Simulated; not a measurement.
Reactions of CH$_{5}$BClFGe, SMILES `B[C](F)(Cl)[GeH3]`.

Calculated with an electronic-structure code (gas phase, PBE0-D4/def2-TZVP geometries, no zero-point term in ΔE). CBS: MP2 limit from def2 TZ/QZ plus the TZ coupled-cluster correction, frozen cores. This one scheme is used for every species, atoms too. Open shells (•) are unrestricted, without spin–orbit coupling. Spin–orbit coupling would lower the free atoms: a little for B, C, Cl, F; clearly for Ge. For Ge outer-core shells are correlated without core-valence functions, so the limit isn't a true one: a few kJ/mol of doubt a bond, and 10 to 20 or more in all where bonds break to atoms. Scalar relativity is left out up to krypton. Each species was taken in one conformer, which may not be the lowest. Close contacts that the SMILES don't draw, and that count in the energies: Cl···B 2.11 Å in `B[C](F)(Cl)[GeH3]`; Cl···B 2.15 Å in `BC(F)Cl`; O···B 1.81 Å in `BC(O)(F)Cl`.

| reaction | CCSD/CBS(def2) (eV) |
| --- | --- |
| `B[C](F)(Cl)[GeH3]` + H₂ → `BC(F)Cl` + GeH₄ | -0.48 |
| `B[C](F)(Cl)[GeH3]` → B• + C• + Cl• + F• + Ge• + 5 H• | 32.01 |
| `B[C](F)(Cl)[GeH3]` + CH₃NH₂ → `C[NH][GeH3]` + `BC(F)Cl` | -0.22 |
| `B[C](F)(Cl)[GeH3]` + CH₃OH → `C[O][GeH3]` + `BC(F)Cl` | -0.45 |
| `B[C](F)(Cl)[GeH3]` → `BC(F)Cl` + `[GeH2]` | 1.47 |
| `B[C](F)(Cl)[GeH3]` + H₂ → `B[CH](F)[GeH3]` + HCl | -0.92 |
| `B[C](F)(Cl)[GeH3]` + H₂O → `BC(O)(F)Cl` + GeH₄ | 0.56 |
| `B[C](F)(Cl)[GeH3]` + ethanol → `CC[O][GeH3]` + `BC(F)Cl` | -0.48 |
| `B[C](F)(Cl)[GeH3]` + `C#C[SiH](F)Cl` → `F[SiH](Cl)C#[C][GeH3]` + `BC(F)Cl` | -0.43 |
| `B[C](F)(Cl)[GeH3]` + `C[N]1[CH2][AlH]1` → `B[N]1[CH2][AlH]1` + `C[C](F)(Cl)[GeH3]` | -1.76 |

(1) Give the CCSD(T)/CBS values in the same order. (An estimate is asked.)

Largest T1 diagnostic: 0.015, for `C[N]1[CH2][AlH]1`.

Results:

(1) Computed: -0.41, 32.60, -0.19, -0.42, 1.55, -0.81, 0.59, -0.45, -0.41, -1.71 eV.

Wall times of runs on species here (2 to 12 atoms): PBE0-D4/def2-TZVP relaxation (20 runs), 0.15 to 66 s each on 2 to 4 threads, plus one NVIDIA H100 GPU for 2 of the runs; PBE0-D4/def2-TZVP vibrational analysis (17 runs), 0.15 s to 2.9 min each on 2 to 4 threads, plus one NVIDIA H100 GPU for one of the runs. They ran on various AMD EPYC and Arm Neoverse processors (where recorded). Some hosts and some GPUs were shared with other jobs. The program was a development build.
